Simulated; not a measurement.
Q: Species: Np13+. Configuration: [Xe] 4f14 5d10 6s1 6p1 (not the ground configuration). Method: scalar-relativistic Kohn-Sham, BLYP, spin-polarised, spherical densities, finite nucleus; open shells are filled with parallel spins first (spin-orbit coupling, left out, can overturn this in heavy ions); Fermi nuclear charge, rms radius 5.7436 fm; computed with a radial shooting solver on a logarithmic mesh with Libxc functionals. Some entries of the table are withheld. Estimate them.

orbital  occ.  eigenvalue (eV)  <r> (bohr)  <1/r> (bohr^-1)
1s up       1        -119250.1     0.01344            125.0
1s down     1        -119249.9     0.01344            125.0
2s up       1        -22567.92     0.05640            29.47
2s down     1        -22567.82     0.05640            29.47
2p up       3        -18730.24     0.05269            24.49
2p down     3        -18730.12     0.05269            24.49
3s up       1        -5880.321      0.1455            10.86
3s down     1        -5880.210      0.1455            10.86
3p up       3        -4817.185      0.1500            9.459
3p down     3        -4817.069      0.1499            9.459
3d up       5        -3906.671      0.1365            8.765
3d down     5        -3906.560      0.1365            8.765
4s up       1        -1666.727      0.3146            4.746
4s down     1        -1666.553      0.3146            4.746
4p up       3        -1319.075      0.3391            4.167
4p down     3        -1318.888      0.3391            4.167
4d up       5        -973.5358      0.3515            3.766
4d down     5        -973.3301      0.3515            3.766
4f up       7        -609.5461      0.3463            3.427
4f down     7        -609.3363      0.3462            3.427
5s up       1        -533.3401      0.6476            2.167
5s down     1        -532.9095      0.6474            2.167
5p up       3        -423.2743      0.7241            1.881
5p down     3        -422.7574      0.7231            1.883
5d up       5        -307.0695      0.8274              (1)
5d down     5        -306.2390      0.8245              (2)
6s up       1        -231.8771       1.259            1.069
6s down     0        -229.3683       1.259            1.071
6p up       1        -195.1905       1.413           0.9410
6p down     0        -192.7646       1.420           0.9359

A: 
(1) 5d up <1/r> (bohr^-1): 1.600
(2) 5d down <1/r> (bohr^-1): 1.605

Run time: the calculation behind this took 0.5 s of wall time on one thread (processor not recorded).
